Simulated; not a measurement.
Values are calculated unless marked as measured or tabulated.
Cs II, 54 electrons, occupied as [Kr] 4d10 5s2 5p5 6s1 (not the ground configuration). Code: a radial shooting solver on a logarithmic mesh with Libxc functionals. Model: scalar-relativistic Kohn-Sham, LDA (Slater exchange, Perdew-Zunger correlation), spin-polarised, spherical densities, finite nucleus; open shells are filled with parallel spins first (spin-orbit coupling, left out, can overturn this in heavy ions); Fermi nuclear charge, rms radius 4.8041 fm.

Unscreened Slater integrals over Kohn-Sham orbitals (eV). They are taken over the spin-up orbitals. Empty in this configuration: 5d.

\begin{tabular}{lr}
integral & value \\ \hline
F0(6s,6s) & 5.5938 \\
F0(6s,5p) & 6.8678 \\
G1(6s,5p) & 0.60879 \\
F0(6s,5s) & 6.9992 \\
G0(6s,5s) & 0.33052 \\
F0(6s,4d) & 7.3803 \\
G2(6s,4d) & 0.22381 \\
F0(6s,5d) & 6.2412 \\
G2(6s,5d) & 2.1671 \\
F0(5p,5p) & 12.209 \\
F2(5p,5p) & 6.5640 \\
F0(5p,5s) & 13.121 \\
G1(5p,5s) & 8.7153 \\
F0(5p,4d) & 15.298 \\
F2(5p,4d) & 4.3095 \\
G1(5p,4d) & 1.2851 \\
G3(5p,4d) & 1.2225 \\
F0(5p,5d) & 9.0313 \\
F2(5p,5d) & 4.0687 \\
G1(5p,5d) & 4.4965 \\
G3(5p,5d) & 2.7595 \\
F0(5s,5s) & 14.334 \\
F0(5s,4d) & 17.522 \\
G2(5s,4d) & 2.0617 \\
F0(5s,5d) & 9.3373 \\
G2(5s,5d) & 2.6128 \\
F0(4d,4d) & 29.322 \\
F2(4d,4d) & 14.872 \\
F4(4d,4d) & 9.9023 \\
F0(4d,5d) & 10.001 \\
F2(4d,5d) & 1.6760 \\
F4(4d,5d) & 0.66070 \\
G0(4d,5d) & 0.35682 \\
G2(4d,5d) & 0.42057 \\
G4(4d,5d) & 0.34219 \\
F0(5d,5d) & 7.5577 \\
F2(5d,5d) & 3.8862 \\
F4(5d,5d) & 2.5414 \\
\end{tabular}

Derived for the open shells (J is the average intra-shell exchange parameter used in DFT+U). 5p: J = F2/5 = 1.313 eV.

The run behind this needed 0.17 s of wall time on one thread (processor not recorded).
